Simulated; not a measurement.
Values are calculated unless marked as measured or tabulated.
Gd62+, configuration 1s1.5 2s0.5 (fractional occupations, a model configuration).

Level of theory: scalar-relativistic Kohn-Sham, r2SCAN, spin-polarised, spherical densities, finite nucleus; open shells are filled with parallel spins first (spin-orbit coupling, left out, can overturn this in heavy ions); meta-GGA in the generalised Kohn-Sham scheme; Fermi nuclear charge, rms radius 5.1569 fm (a radial shooting solver on a logarithmic mesh with Libxc functionals).

Energy parts (eV):
part                      energy
total                  -95459.93
kinetic                107615.22
electron-nucleus      -203833.66
Hartree                  1664.78
exchange-correlation     -906.28

Orbitals (lengths in bohr, moments of r in powers of bohr; <r^-3> diverges for s and p1/2):
orbital,occ.,eigenvalue (eV),<1/r>,<r^-3>
1s up,1,-57978.18,72.14,-
1s down,0.5,-57803.12,72.04,-
2s up,0.5,-14454.17,17.77,-

The highest occupied level is 2s up at -14454.2 eV. The electron density at the nucleus is 4.513e+05 e/bohr^3 (large components only). Spin moment in Bohr magnetons: 1. Summed over all electrons, <r^2> = 0.005492 bohr^2, which gives a Langevin (diamagnetic) susceptibility term of -0.00435 x 10^-6 cm^3/mol.

Timing: the calculation behind this took 0.06 s on one thread (processor not recorded).
